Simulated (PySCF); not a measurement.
C9H11F.
Atom-mapped SMILES: `[CH2:1]=[CH:2][C:3]1=[CH:4][C:5]([CH2:6][F:7])=[CH:8][CH2:9][CH2:10]1`

Geometry (GFN2-xTB, Å), atoms numbered from 1 in this order:
```xyz
21
C9H11F angstrom
C      3.3340   -0.5207    0.4183
C      2.1147   -1.0456    0.3203
C      0.8737   -0.3239    0.1394
C     -0.2769   -0.9915   -0.0701
C     -1.5271   -0.2986   -0.3052
C     -2.6544   -1.1300   -0.8468
F     -3.8097   -0.4066   -0.9997
C     -1.6346    1.0045   -0.0330
C     -0.4798    1.7504    0.5605
C      0.8585    1.1823    0.0888
H      3.5204    0.5383    0.3740
H      4.2017   -1.1461    0.5393
H      2.0060   -2.1228    0.3621
H     -0.2926   -2.0726   -0.0871
H     -2.8885   -1.9596   -0.1676
H     -2.4014   -1.5333   -1.8357
H     -2.5660    1.5311   -0.1731
H     -0.5480    1.6725    1.6531
H     -0.5423    2.8098    0.3073
H      1.6582    1.5943    0.7028
H      1.0452    1.4852   -0.9480
```

NICS = −σ at a ghost point: NICS(0) at the centroid of the ring atoms, NICS(1) 1 Å to either side along the normal of their mean plane, zz for the tensor component along that normal. Level: GIAO PBE0/pcSseg-1 (PySCF, non-relativistic, gas phase) on the GFN2-xTB geometry, one conformer.

Ring bond lengths (Å), with Mayer bond orders in brackets: C3–C4 1.347 (1.68), C4–C5 1.449 (1.06), C5–C8 1.336 (1.79), C8–C9 1.497 (1.05), C9–C10 1.529 (1.06), C10–C3 1.507 (1.04).

**Question.** What do the NICS probes read (ppm)?

**Answer.** 
| ring | type | NICS(0) | NICS(1), two faces | NICS(1)zz, two faces | rms pucker (Å) | centre to ring atoms, mean (Å) |
| --- | --- | --- | --- | --- | --- | --- |
| C3–C4–C5–C8–C9–C10 | 6-membered carbocycle; formal bonds 2 double, 4 single | 1.8 | -1.4 / -1.4 | 3.3 / 3.7 | 0.16 | 1.42 |

**Question.** What do they say, and how far can they be read as aromaticity?

**Answer.** 
- C3–C4–C5–C8–C9–C10: mean NICS(1)zz 3.5 ppm, deshielded. C9, C10 have four or more neighbours; no verdict on aromaticity is drawn.

**Question.** What field does 14.1 T along the ring normal induce along that normal at the second NICS(1) probe listed for ring C3–C4–C5–C8–C9–C10, 1 Å off the ring?

**Answer.** NICSzz × B0 = 3.7 ppm × 14.1 T = 52 μT, along the applied field.

**Question.** How shielded are the nuclei of the rings and their hydrogens (means over atoms taken as equivalent)?

**Answer.** 
```
   atoms                      environment  σ isotropic (ppm)  principal values of the symmetric part, first atom (ppm)
      C3  fully substituted alkene carbon               43.0                                        -53.7, 22.7, 160.0
      C4                 alkene CH carbon               57.8                                        -39.6, 63.4, 149.5
      C5  fully substituted alkene carbon               46.1                                        -64.3, 52.0, 150.6
      C8                 alkene CH carbon               59.4                                        -38.5, 48.6, 168.2
      C9                   allylic carbon              160.6                                       147.8, 163.9, 170.1
     C10                   allylic carbon              161.7                                       152.1, 164.8, 168.2
     H14                 vinylic hydrogen              25.98                                          23.9, 24.7, 29.4
     H17                 vinylic hydrogen              25.45                                          22.5, 24.7, 29.2
H18 (×2)               methylene hydrogen              29.33                                          24.7, 27.7, 35.5
H20 (×2)               methylene hydrogen              29.37                                          24.0, 29.1, 34.9
```

Timing: the PBE0/pcSseg-1 NMR shielding run behind this (21 atoms in its input) took 1.7 min of wall time on one thread of Arm Neoverse N1, with a peak memory of 1.1 GiB. The machine was shared with other jobs.
